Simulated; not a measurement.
Reactions of C3H5NSe (`C=CN=C[SeH]`).

Calculated with an electronic-structure code (gas phase, PBE0-D4/def2-TZVP geometries, no zero-point term in ΔE). CBS: MP2 limit from def2 TZ/QZ plus the TZ coupled-cluster correction, frozen cores. This one scheme is used for every species, atoms too. Double bonds are as drawn, so ΔE can hold a change between cis and trans. Open shells (•) are unrestricted, without spin–orbit coupling. Spin–orbit coupling would lower the free atoms: a little for C; clearly for Se. Bonds to Ge, Se are less sure, by a few kJ/mol each and by 10 to 20 or more in all where they break to atoms, as the def2 sets lack core-valence functions. Scalar relativity is left out up to krypton. One conformer a species, not always the lowest.

(1) Order these by ΔE at CCSD(T)/CBS, lowest first. (An estimate is asked.)
A. `C=C/N=C\[SeH]` → 3 C• + 5 H• + N• + Se•
B. `C=C/N=C\[SeH]` + `B[CH2][GeH3]` → `B[CH2][GeH2][SeH]` + `C=CN=C`
C. `C=C/N=C\[SeH]` + `O[SiH3]` → `C=C/N=C/O[SiH3]` + H₂Se
D. `C=C/N=C\[SeH]` → `CC([SeH])=C=N`
E. `C=C/N=C\[SeH]` + `B[NH][AlH][O]C` → `C[O][AlH][SeH]` + `BN/C=N/C=C`
F. `C=C/N=C\[SeH]` + `C=N` → `N=C[SeH]` + `C=CN=C`
G. `C=C/N=C\[SeH]` + `BC=C` → `C=CB[SeH]` + `C=CN=C`

Largest T1 diagnostic: 0.015, for `BN/C=N/C=C`.

## Answers

(1) G (-28.5 kcal/mol), B (-20.7 kcal/mol), E (-11.5 kcal/mol), C (-2.9 kcal/mol), F (+0.1 kcal/mol), D (+2.8 kcal/mol), A (+926.0 kcal/mol).

Wall-clock times of runs on species here (3 to 13 atoms): PBE0-D4/def2-TZVP relaxation (15 runs), 3.7 to 69 s each; PBE0-D4/def2-TZVP vibrational analysis (9 runs), 4.5 s to 3.4 min each. They ran on 2 to 4 threads of various AMD EPYC, Arm Neoverse and Intel Xeon processors (where recorded). Some hosts were shared, and the program was a development build.
